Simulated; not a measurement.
Hs+, 107 electrons, occupied as [Rn] 5f14 6d5 7s2. Method: scalar-relativistic Kohn-Sham, LDA (Slater exchange, Perdew-Wang correlation), spin-polarised, spherical densities, point nucleus; open shells are filled with parallel spins first (spin-orbit coupling, left out, can overturn this in heavy ions); hard spherical wall at 5 bohr; computed with a radial shooting solver on a logarithmic mesh with Libxc functionals.

Local quantities along the radius. ELF = 1/(1 + alpha^2) is the electron localisation function; alpha = (tau - tau_W)/tau_unif compares the Pauli kinetic energy density with that of the uniform gas (summed over spins). tau is taken from the large components.

r (bohr),ELF,alpha
0.0004664,1.000,0.01056
0.000627,1.000,0.01268
0.000843,1.000,0.01557
0.001124,1.000,0.01959
0.001512,0.999,0.02580
0.002032,0.999,0.03578
0.002732,0.997,0.05309
0.003674,0.993,0.08578
0.004939,0.977,0.1537
0.006588,0.917,0.3013
0.008857,0.708,0.6418
0.01191,0.408,1.204
0.01601,0.346,1.374
0.02152,0.555,0.8947
0.02894,0.743,0.5885
0.0386,0.689,0.6711
0.05189,0.401,1.221
0.06977,0.430,1.152
0.0938,0.686,0.6760
0.1261,0.535,0.9315
0.1696,0.357,1.341
0.2261,0.674,0.6950
0.304,0.574,0.8609
0.4088,0.306,1.507
0.5496,0.633,0.7612
0.7389,0.544,0.9154
0.9855,0.462,1.078
1.325,0.513,0.9740
1.781,0.475,1.052
2.395,0.495,1.011
3.22,0.435,1.140
4.329,0.072,3.585

On this mesh the ELF has minima near r = 0.014, 0.060, 0.17, 0.41, 0.99 bohr, which separate the shells, and maxima near 0.033 (0.75), 0.094 (0.69), 0.26 (0.70), 0.55 (0.63), 1.3 (0.51), 2.8 (0.50).

Timing: the calculation behind this took 0.37 s of wall time on one thread (processor not recorded).
